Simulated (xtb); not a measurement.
Input for xtb:
```
$ xtb mol.xyz --gfn 0 --uhf 2 --alpb ch2cl2 --json

# file mol.xyz
3

Ge     0.01662620     0.00626078     1.00353305
Br     1.08727208    -1.65040649    -0.46661885
Br    -1.10247318     1.64468236    -0.45089707
```

Q: What does this run give for the total energy, partial charges in atom order?

A: 
| Property | Result |
|---|---|
| total energy | -252.4162 eV |
| partial charges in atom order | Ge1 0.58, Br2 -0.29, Br3 -0.29 |
